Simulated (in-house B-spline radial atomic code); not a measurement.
Successive ionisation energies of curium; each step leads to the configuration of the next row (after the last: [Ar] 3d10 4s2 4p3). NIST's values go from ground level to ground level; the uncertainty of those that are theory runs from under 0.1 % in few-electron ions to several per cent in heavy many-electron ones. Computed with a radial B-spline atomic code at the basis-set limit: non-relativistic Hartree-Fock, average of the configuration, point nuclei.

This level leaves out relativity, spin-orbit splitting included, which matters for heavy ions.

```csv
ion,configuration,ionisation energy (eV),tabulated value (eV),computed minus tabulated (eV),highest orbital,largest mean radius (bohr)
Cm46+,[Kr] 4d10 4f4,2362.1,2320,42,4f,0.32521
Cm47+,[Kr] 4d10 4f3,2442.2,2410,32,4f,0.32377
Cm48+,[Kr] 4d10 4f2,?,?,?,?,?
Cm49+,[Kr] 4d10 4f1,2605.2,2580,25,4f,0.32091
Cm50+,[Kr] 4d10,2990.8,2976,15,4d,0.31949
Cm51+,[Kr] 4d9,3066.0,3050,16,4d,0.31831
Cm52+,[Kr] 4d8,3141.7,3125,17,4d,0.31714
Cm53+,[Kr] 4d7,?,?,?,?,?
Cm54+,[Kr] 4d6,3294.9,3284,11,4d,0.31482
Cm55+,[Kr] 4d5,3372.4,3360,12,4d,0.31367
Cm56+,[Kr] 4d4,3450.4,3515,-65,4d,0.31253
Cm57+,[Kr] 4d3,3529.1,3593,-64,4d,0.31139
Cm58+,[Kr] 4d2,3608.4,3679,-71,4d,0.31026
Cm59+,[Kr] 4d1,3688.2,3758,-70,4d,0.30914
Cm60+,[Ar] 3d10 4s2 4p6,?,?,?,?,?
Cm61+,[Ar] 3d10 4s2 4p5,4065.3,4156,-91,4p,0.30708
Cm62+,[Ar] 3d10 4s2 4p4,4141.8,4239,-97,4p,0.30614
```

Problem. Fill in the row of Cm48+.

Solution. ionisation energy (eV): 2523.2; tabulated value (eV): 2490; computed minus tabulated (eV): 33; highest orbital: 4f; largest mean radius (bohr): 0.32234.

Problem. Fill in the row of Cm53+.

Solution. ionisation energy (eV): 3218.0; tabulated value (eV): 3207; computed minus tabulated (eV): 11; highest orbital: 4d; largest mean radius (bohr): 0.31597.

Problem. Fill in the row of Cm60+.

Solution. ionisation energy (eV): 3989.3; tabulated value (eV): 4078; computed minus tabulated (eV): -89; highest orbital: 4p; largest mean radius (bohr): 0.30803.

Time and hardware: 18 timed runs behind this took 0.04 to 0.15 s of wall time each (median 0.07 s), on one thread (processor not recorded).
